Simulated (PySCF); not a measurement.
# Radial density of Ac⁴⁹⁺ (actinium, charge +49)

r2SCAN, [Kr] 4d4, high-spin 5D determinant. Computed with PySCF 2.14 in an uncontracted even-tempered set (18 s from 6.4 bohr⁻², ratio 2.5; 14 p from 8.3 bohr⁻², ratio 2.5; 8 d from 8.3 bohr⁻², ratio 2.5; 4 f from 35 bohr⁻², ratio 2.7; 3 g from 53 bohr⁻², ratio 2.7), with scalar relativity by spin-free X2C-1e.

```json
{"r (bohr)": "0.0135", "4πr²ρ (e/bohr)": "119.3", "4πr²(ρα − ρβ)": "0.0111"}
{"r (bohr)": "0.0226", "4πr²ρ (e/bohr)": "119.2", "4πr²(ρα − ρβ)": "0.1352"}
{"r (bohr)": "0.0381", "4πr²ρ (e/bohr)": "168.6", "4πr²(ρα − ρβ)": "1.0954"}
{"r (bohr)": "0.0640", "4πr²ρ (e/bohr)": "141.7", "4πr²(ρα − ρβ)": "4.7865"}
{"r (bohr)": "0.108", "4πr²ρ (e/bohr)": "151.2", "4πr²(ρα − ρβ)": "5.8598"}
{"r (bohr)": "0.181", "4πr²ρ (e/bohr)": "92.51", "4πr²(ρα − ρβ)": "0.4906"}
{"r (bohr)": "0.305", "4πr²ρ (e/bohr)": "57.76", "4πr²(ρα − ρβ)": "16.5755"}
{"r (bohr)": "0.512", "4πr²ρ (e/bohr)": "9.333", "4πr²(ρα − ρβ)": "3.1535"}
{"r (bohr)": "0.862", "4πr²ρ (e/bohr)": "0.02869", "4πr²(ρα − ρβ)": "0.0138"}
```

Densities and radii are taken from the X2C orbitals without a picture-change correction, which distorts them close to the nucleus.

Spin-orbit coupling is strong in this species (close to jj coupling), so the high-spin LS determinant is a model state, not a physical level.
